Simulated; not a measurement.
`F[SiH](Cl)C(F)(F)F` → `F[SiH](F)Cl` + `F[C]F` at 600 K and 1 bar (difluorocarbene loss).

Gas-phase electronic energies from the program, PBE0-D4/def2-TZVP geometries. CBS: MP2 limit from def2 TZ/QZ plus the TZ coupled-cluster correction, frozen cores. This one scheme is used for every species.

```json
{"species": "`F[SiH](Cl)C(F)(F)F`", "CCSD(T)/CBS energy (Eh)": "-1186.79275", "H − E (kJ/mol)": "136.8", "S (J/(mol·K))": "468.1"}
{"species": "`F[SiH](F)Cl`", "CCSD(T)/CBS energy (Eh)": "-949.23245", "H − E (kJ/mol)": "82.4", "S (J/(mol·K))": "354.3"}
{"species": "`F[C]F`", "CCSD(T)/CBS energy (Eh)": "-237.54028", "H − E (kJ/mol)": "42.2", "S (J/(mol·K))": "271.0"}
```

H − E and S are ideal-gas, rigid-rotor, harmonic terms from PBE0-D4/def2-TZVP, for one conformer and one mirror image of each species. 1 Eh = 2625.50 kJ/mol, R = 8.31446 J/(mol·K).

Q: By hand: ΔE, ΔH, ΔS and ΔG.

A: ΔE = (-949.23245) + (-237.54028) − (-1186.79275) = 0.02002 Eh = 52.6 kJ/mol. Δ(H − E) = 82.4 + 42.2 − 136.8 = -12.2, so ΔH = 40.4 kJ/mol. ΔS = 354.3 + 271.0 − 468.1 = 157.2 J/(mol·K). ΔG = 40.4 − 600 × (157.2)/1000 = -53.9 kJ/mol.

Q: By hand: the equilibrium constant, and the temperature at which ΔG would vanish if ΔH and ΔS stayed fixed.

A: log₁₀ K = −ΔG/(RT ln 10) = 4.7. ΔG = 0 at ΔH/ΔS = 257 K.

The number of gas molecules changes by +1, which sets the sign of ΔS. A doubt of 5 kJ/mol in ΔE shifts log₁₀ K by 0.4 here. Other conformers and mirror images would add mixing entropy, several J/(mol·K) or more a flexible species. Modes under 60 cm⁻¹, often nearly free rotors, make the harmonic entropy too high. These are equilibria of isolated gas molecules and say nothing of rates. Largest T1 diagnostic: 0.017 (customary marks: 0.02 for closed shells, 0.045 for open ones).

Wall-clock times of runs on species here (3 to 8 atoms): PBE0-D4/def2-TZVP relaxation (3 runs), 6.5 to 44 s each; PBE0-D4/def2-TZVP vibrational analysis (3 runs), 4.8 s to 2.7 min each. They ran on 2 to 4 threads of AMD EPYC 7R13 (where recorded). Some hosts were shared, and the program was a development build.
